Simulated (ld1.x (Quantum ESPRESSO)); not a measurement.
**nobelium (No): what ld1.x (Quantum ESPRESSO) 7.5 does with a changed input**

Command:

```bash
ld1.x < No.in > No.out
```

Input:

```
&input
   title='No', zed=102., rel=1, dft='LDA+U', iswitch=3,
   config='[Rn] 5f14 7s2 7p0',
   nld=4, rlderiv=2.00, eminld=-13.0, emaxld=5.0, deld=0.04
 /
 &inputp
   pseudotype=2, tm=.true., lloc=1,
   nlcc=.true., rcore=0.95,
   file_pseudopw='No.UPF', file_wfcaegen='ae.wfc', file_wfcncgen='nc.wfc', file_beta='beta', file_chi='chi'
 /
4
6S  1  0   2.00   0.00  1.85  1.85  0.0
5D  3  2  10.00   0.00  1.10  1.10  0.0
5F  4  3  14.00   0.00  1.15  1.15  0.0
6P  2  1   6.00   0.00  1.50  1.50  0.0
 &test
   configts(1)='5d10 5f14 6s2 6p6 7s2 7p0'
 /
```

Output:

```
Program LD1 v.7.5

 %%%%%%%%%%%%%%%%%%%%%%%%%%%%%%%%%%%%%%%%%%%%%%%%%%%%%%%%%%%%%%%%%%%%%%%%%%%%%%
     Error in routine set_dft_from_name (1):
     LDA+U: unrecognized dft
 %%%%%%%%%%%%%%%%%%%%%%%%%%%%%%%%%%%%%%%%%%%%%%%%%%%%%%%%%%%%%%%%%%%%%%%%%%%%%%

     stopping ...
```

**Question.** This input was made by a single change from one that runs to its end. What was changed?

**Answer.** The change: functional typed as LDA+U. The program refuses the input: "set_dft_from_name: LDA+U: unrecognized dft".
